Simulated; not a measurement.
Fm86+, configuration [Ne] 3s2 3p2.

Method: scalar-relativistic Kohn-Sham, LDA (Slater exchange, VWN5 correlation), spin-polarised, spherical densities, finite nucleus; open shells are filled with parallel spins first (spin-orbit coupling, left out, can overturn this in heavy ions); Fermi nuclear charge, rms radius 5.89 fm (estimated from 0.836 A^(1/3) + 0.57 fm); computed with a radial shooting solver on a logarithmic mesh with Libxc functionals.

Energy parts (eV):
| part | energy |
|---|---|
| total | -655127.85 |
| kinetic | 852899.58 |
| electron-nucleus | -1546705.99 |
| Hartree | 44638.38 |
| exchange-correlation | -5959.82 |

Orbitals (lengths in bohr, moments of r in powers of bohr; <r^-3> diverges for s and p1/2; r(max) is where P^2 peaks; r(90%) holds 90 % of the orbital's charge):
1s up: occ. 1; eigenvalue (eV) -151229.4; r(90%) 0.0225; r(max) 0.006925; <r> 0.01200
1s down: occ. 1; eigenvalue (eV) -151216.9; r(90%) 0.0224; r(max) 0.006925; <r> 0.01200
2s up: occ. 1; eigenvalue (eV) -35941.42; r(90%) 0.0782; r(max) 0.04207; <r> 0.04989
2s down: occ. 1; eigenvalue (eV) -35930.72; r(90%) 0.0781; r(max) 0.04208; <r> 0.04988
2p up: occ. 3; eigenvalue (eV) -30574.34; r(90%) 0.0777; r(max) 0.03680; <r> 0.04748; <r^-3> 69970
2p down: occ. 3; eigenvalue (eV) -30561.07; r(90%) 0.0777; r(max) 0.03681; <r> 0.04748; <r^-3> 69970
3s up: occ. 1; eigenvalue (eV) -14461.59; r(90%) 0.179; r(max) 0.1157; <r> 0.1223
3s down: occ. 1; eigenvalue (eV) -14424.66; r(90%) 0.179; r(max) 0.1156; <r> 0.1223
3p up: occ. 2; eigenvalue (eV) -12925.19; r(90%) 0.186; r(max) 0.1186; <r> 0.1254; <r^-3> 20770
3p down: occ. 0; eigenvalue (eV) -12888.54; r(90%) 0.186; r(max) 0.1186; <r> 0.1254; <r^-3> 20760
3d up: occ. 0; eigenvalue (eV) -12003.78; r(90%) 0.171; r(max) 0.09531; <r> 0.1123; <r^-3> 2197
3d down: occ. 0; eigenvalue (eV) -11971.83; r(90%) 0.171; r(max) 0.09516; <r> 0.1122; <r^-3> 2203
4s up: occ. 0; eigenvalue (eV) -7654.068; r(90%) 0.325; r(max) 0.2318; <r> 0.2296
4s down: occ. 0; eigenvalue (eV) -7637.788; r(90%) 0.325; r(max) 0.2320; <r> 0.2300

The highest occupied level is 3p up at -12925.2 eV. The electron density at the nucleus is 1.357e+07 e/bohr^3 (large components only).

Cost: the calculation behind this took 0.11 s on one thread (processor not recorded).
